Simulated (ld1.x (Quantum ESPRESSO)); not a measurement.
# Reading a pseudo-wave (Np (Z = 93))

Columns: radius, all-electron u(r) and pseudo u(r) of the 5f shell (level -10.63 eV) of neptunium in the configuration [Xe] 4f14 5d10 6s2 5f4 6p6 6d1 7s1 7p0; LDA (PZ), scalar-relativistic, TM semilocal scheme, ld1.x (Quantum ESPRESSO) 7.5.

| r (bohr) | all-electron | pseudo |
| --- | --- | --- |
| 0.188 | 0.4156 | -0.0154 |
| 0.375 | 0.1678 | -0.1751 |
| 0.562 | -0.4035 | -0.5094 |
| 0.750 | -0.7617 | -0.7917 |
| 0.938 | -0.8923 | -0.8984 |
| 1.125 | -0.8893 | -0.8894 |
| 1.312 | -0.8241 | -0.8241 |
| 1.500 | -0.7354 | -0.7354 |
| 1.688 | -0.6432 | -0.6432 |
| 1.875 | -0.5569 | -0.5569 |
| 2.062 | -0.4795 | -0.4795 |
| 2.250 | -0.4114 | -0.4114 |
| 2.438 | -0.3526 | -0.3526 |
| 2.625 | -0.3024 | -0.3024 |
| 2.812 | -0.2595 | -0.2595 |
| 3.000 | -0.2227 | -0.2227 |
| 3.188 | -0.1913 | -0.1913 |
| 3.375 | -0.1645 | -0.1645 |
| 3.562 | -0.1417 | -0.1417 |
| 3.750 | -0.1220 | -0.1220 |
| 3.938 | -0.1051 | -0.1051 |
| 4.125 | -0.0906 | -0.0906 |
| 4.312 | -0.0781 | -0.0781 |
| 4.500 | -0.0673 | -0.0673 |
| 4.688 | -0.0581 | -0.0581 |
| 4.875 | -0.0501 | -0.0501 |

Q: How many radial nodes do the two functions have?

A: The all-electron 5f function has n − l − 1 = 1; the pseudo-wave has 0, since the states of the same l below it are removed with the core.

Q: At about which radius was the pseudo-wave matched?

A: 1.25 bohr, where the columns begin to agree (steps of 0.19 bohr).

Q: Is the pseudo-wave norm-conserving?

A: Yes: the TM semilocal scheme keeps the norm inside the radius equal to the all-electron one, which fixes the energy derivative of the logarithmic derivative at the level.

The run behind this took 2.3 s of wall time on one thread (processor not recorded).
